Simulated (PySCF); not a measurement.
Compound: C7H9FO.
Cartesian coordinates in Å at the GFN2-xTB level; atoms count from 1:
```xyz
18
C7H9FO angstrom
C     -2.9427    0.1958   -0.3905
C     -2.0411    0.1482    0.5715
C     -0.8850   -0.8001    0.5961
C      0.4532   -0.0574    0.6127
F      0.4895    0.7178    1.7905
C      0.7119    0.8616   -0.5532
C      1.9345    0.6368   -1.0022
C      2.5646   -0.4625   -0.2055
O      1.5244   -0.9369    0.6417
H     -3.7628    0.8925   -0.3654
H     -2.9060   -0.4684   -1.2389
H     -2.0926    0.8253    1.4131
H     -0.9204   -1.4139    1.4994
H     -0.8917   -1.4545   -0.2763
H     -0.0134    1.5826   -0.8738
H      2.4516    1.1306   -1.8025
H      3.4071   -0.0927    0.3940
H      2.9101   -1.2982   -0.8224
```

Computed with TDDFT PBE0/def2-SVPD, vertical, gas phase, core orbitals frozen in the response in PySCF 2.14.0, density-fitted response routines.

Orbital energies (eV): HOMO-3 -9.56, HOMO-2 -8.59, HOMO-1 -8.04, HOMO -7.56, LUMO -0.35, LUMO+1 0.24, LUMO+2 0.79.

Lowest singlets, with some entries withheld (?).

| state | E (eV) | f | main configurations (H = HOMO, L = LUMO) |
| --- | --- | --- | --- |
| S1 | 6.22 | 0.057 | H→L (93%) |
| S2 | 6.88 | ? | H-1→L (53%), H-2→L (39%) |
| S3 | ? | ? | H→L+1 (42%), H-2→L (26%), H-1→L+1 (21%) |
| S4 | ? | 0.018 | ? |
| S5 | 7.37 | 0.095 | ? |
| S6 | 7.57 | ? | ? |

Problem. Supply the missing values.

Solution. 
- S2: f = 0.106
- S3: E = 7.08 eV; f = 0.101
- S4: E = 7.34 eV; H→L+2 (79%), H→L+3 (11%)
- S5: H-1→L (32%), H→L+1 (28%), H-2→L (27%)
- S6: f = 0.030; H-1→L+2 (49%), H→L+3 (44%)

Problem. Which level carries the most intensity, and what share of the listed sum of f?

Solution. S2, with f = 0.106 of 0.407, 26%.

Problem. Where do the lowest triplets lie (Tamm–Dancoff)?

Solution. T1 4.39 eV, H-1→L (52%), H→L (23%), H-1→L+1 (12%); T2 4.45 eV, H→L+1 (62%), H-1→L (15%). E(S1) − E(T1) = +1.83 eV.

Problem. What is the mean static polarisability from the same response equations?

Solution. 84.7 au (12.55 Å³), with principal values 68.8, 77.2 and 108.0 au.

One conformer stands for the species.

Time and hardware: the TDDFT PBE0/def2-SVPD run behind this (18 atoms in its input) needed 41 s of wall time on one thread of AMD EPYC 9R45, with a peak memory of 1 GiB. The host was shared with other jobs.
